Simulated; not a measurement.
Results of a calculation; reference values are marked as such.
Q: These are the eigenvalues of the occupied orbitals of an atom or ion with whole-number occupations (eV). Code: a radial shooting solver on a logarithmic mesh with Libxc functionals. Model: scalar-relativistic Kohn-Sham, Slater X-alpha with alpha = 0.667, spin-polarised, spherical densities, finite nucleus; Fermi nuclear charge, rms radius of each element as measured or else 0.836 A^(1/3) + 0.57 fm.

orbital  eigenvalue
1s down   -142502.8
1s up     -142502.8
2s up     -27576.07
2s down   -27576.03
2p up     -22188.07
2p down   -22188.03
3s up     -7177.792
3s down   -7177.169
3p up     -5710.249
3p down   -5709.593
3d up     -4594.439
3d down   -4593.903
4s up     -1947.087
4s down   -1946.624
4p up     -1469.249
4p down   -1468.815
4d up     -1044.554
4d down   -1044.072
4f up     -614.8155
4f down   -614.1510
5s up     -484.4520
5s down   -482.4311
5p up     -330.5883
5p down   -328.1069
5d up     -184.7280
5d down   -181.9321
6s up     -104.8509
6s down   -102.4587
6p up      -67.0565
6p down    -65.3251
5f up      -51.2155
5f down    -48.5078

Which element is it, and in what charge state? The configuration may be excited. Open shells, if any, are filled with parallel spins first.

A: Z = 100, fermium, charge +4: Fm4+ in [Rn] 5f10. The list shows which subshells hold electrons but not how many an open one holds; the 1s level, -5236.9 hartree, gives Z - s = 102.3 by -(Z - s)^2/2, which with screening and relativity narrows Z to a few neighbours, and the depths of the outer levels then fix element, charge and occupations together.

Run time: the calculation behind this took 0.43 s (wall time) on one thread (processor not recorded).
